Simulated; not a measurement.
Task: Neutral roentgenium, 111 electrons, occupied as [Rn] 5f14 6d10 7s1 (a chosen configuration; the ground configuration is not known). All-electron calculation, scalar-relativistic Kohn-Sham, r2SCAN, spin-unpolarised, spherical densities, finite nucleus; meta-GGA in the generalised Kohn-Sham scheme; Fermi nuclear charge, rms radius 6.05 fm (estimated from 0.836 A^(1/3) + 0.57 fm). Program: a radial shooting solver on a logarithmic mesh with Libxc functionals. Some entries of the table are withheld. Estimate them.

orbital  occ.  eigenvalue (hartree)  <1/r> (bohr^-1)
1s          2             -6896.643            182.8
2s          2             -1399.065            43.18
2p          6             -1058.002            30.99
3s          2             -374.4828            15.42
3p          6             -283.1759            12.13
3d         10             -226.4816            10.92
4s          2             -106.5057            6.737
4p          6             -76.90007            5.512
4d         10             -55.22965            4.929
4f         14             -34.98378              (1)
5s          2             -27.18307            3.167
5p          6             -17.44035            2.604
5d         10              -9.57851            2.225
6s          2              -4.68562            1.432
5f         14              -2.35202              (2)
6p          6              -2.11003            1.092
7s          1              -0.31128           0.5000
6d         10                   (3)           0.7073

Result: 
(1) 4f <1/r> (bohr^-1): 4.565
(2) 5f <1/r> (bohr^-1): 1.780
(3) 6d eigenvalue (hartree): -0.24064

Cost: the run behind this took 0.2 s (wall time) on one thread (processor not recorded).
